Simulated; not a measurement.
No+, configuration [Rn] 5f14 7s1 (the NIST ground configuration).

All-electron calculation, Dirac Kohn-Sham, PBEsol, spin-unpolarised, spherical densities, finite nucleus; Fermi nuclear charge, rms radius 5.9 fm (estimated from 0.836 A^(1/3) + 0.57 fm). Program: a radial shooting solver on a logarithmic mesh with Libxc functionals.

Energy parts (hartree):
| part | energy |
|---|---|
| total | -36750.9584 |
| kinetic | 47991.5695 |
| electron-nucleus | -97657.8466 |
| Hartree | 13489.8849 |
| exchange-correlation | -574.5661 |

Orbitals (lengths in bohr, moments of r in powers of bohr; r(max) is where P^2 peaks):
| orbital | occ. | eigenvalue (hartree) | <r^2> | r(max) |
|---|---|---|---|---|
| 1s1/2 | 2 | -5491.404 | 0.0001931 | 0.006639 |
| 2s1/2 | 2 | -1068.445 | 0.002791 | 0.04115 |
| 2p1/2 | 2 | -1035.985 | 0.001867 | 0.02831 |
| 2p3/2 | 4 | -797.7499 | 0.003020 | 0.03865 |
| 3s1/2 | 2 | -278.2963 | 0.01817 | 0.1170 |
| 3p1/2 | 2 | -262.9860 | 0.01609 | 0.1074 |
| 3p3/2 | 4 | -206.6358 | 0.02210 | 0.1277 |
| 3d3/2 | 4 | -182.5383 | 0.01636 | 0.09729 |
| 3d5/2 | 6 | -171.8817 | 0.01792 | 0.1025 |
| 4s1/2 | 2 | -75.00541 | 0.08256 | 0.2592 |
| 4p1/2 | 2 | -67.79630 | 0.08112 | 0.2540 |
| 4p3/2 | 4 | -52.36067 | 0.1065 | 0.2921 |
| 4d3/2 | 4 | -40.99537 | 0.1031 | 0.2785 |
| 4d5/2 | 6 | -38.28764 | 0.1107 | 0.2889 |
| 4f5/2 | 6 | -23.30485 | 0.09903 | 0.2400 |
| 4f7/2 | 8 | -22.54368 | 0.1025 | 0.2444 |
| 5s1/2 | 2 | -17.49834 | 0.3339 | 0.5249 |
| 5p1/2 | 2 | -14.47090 | 0.3539 | 0.5341 |
| 5p3/2 | 4 | -10.39718 | 0.4657 | 0.6094 |
| 5d3/2 | 4 | -5.97160 | 0.5581 | 0.6422 |
| 5d5/2 | 6 | -5.37427 | 0.6040 | 0.6655 |
| 5f5/2 | 6 | -0.51420 | 1.330 | 0.7780 |
| 5f7/2 | 8 | -0.42831 | 1.466 | 0.7954 |
| 6s1/2 | 2 | -2.58599 | 1.638 | 1.099 |
| 6p1/2 | 2 | -1.68110 | 2.050 | 1.188 |
| 6p3/2 | 4 | -1.07342 | 3.071 | 1.419 |
| 7s1/2 | 1 | -0.35916 | 13.02 | 2.934 |

The highest occupied level is 7s1/2 at -9.773 eV. For comparison, the ionisation energy in NIST's Atomic Spectra Database is 12.93 eV (theoretical). In exact Kohn-Sham theory the highest level is minus the ionisation energy, but local and semilocal functionals leave it too shallow, through self-interaction and a potential that decays too fast; potentials with the right tail come closer.

Beside tabulated values, note that spin-unpolarised runs miss the spin-polarisation part of the exchange energy of open shells.

The run behind this took 0.22 s of wall time on one thread (processor not recorded).
